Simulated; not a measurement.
A structure relaxed at PBE-D4/def2-SVP, charge -1, doublet:

```
atom   x (Å)   y (Å)   z (Å)
  C1  -0.641   2.918  -1.141
  C2   2.550   0.854   1.052
  C3   3.069  -0.148   1.941
  C4   1.732   2.909   0.151
  C5   1.550   0.252   0.145
  C6  -0.001  -1.586  -0.286
  C7  -2.878   1.600  -1.608
  C8  -2.307  -1.430  -0.548
  C9   2.535  -1.285   2.127
 C10  -1.481   1.815  -1.358
 C11   0.629   2.517  -0.610
 C12  -3.532  -0.829  -0.953
 C13   0.640   1.049  -0.612
 C14  -3.346   0.402  -1.404
 C15   2.583   2.246   0.834
 C16   0.400  -2.862   1.556
 C17  -0.564  -2.690   0.529
 C18   1.182  -1.102   0.290
 C19   1.491  -1.962   1.443
 C20  -1.944  -2.545   0.278
 C21  -1.014  -0.731  -0.792
 C22  -0.652   0.607  -1.036
```

(1) Give its formula.

(2) Summarise the bond lengths by kind (pairs closer than 1.2 times the sum of covalent radii, bridged metal pairs left out).

Answers

(1) C₂₂⁻ (the lowest doublet isomer of a short search).

(2) 28 × C–C 1.27 to 1.50 Å.

The charge -1 doublet is spin-contaminated (final ⟨S²⟩ up to 1.58, 0.75 for a pure state). The structure comes from a short search, and lower isomers may exist.

Cost: the PBE-D4/def2-SVP relaxation behind this (22 atoms in its input) took 67 s of wall time on one NVIDIA H100 GPU, with 2 threads of AMD EPYC 7R13. The host and GPU were shared with other jobs. The program was a development build.
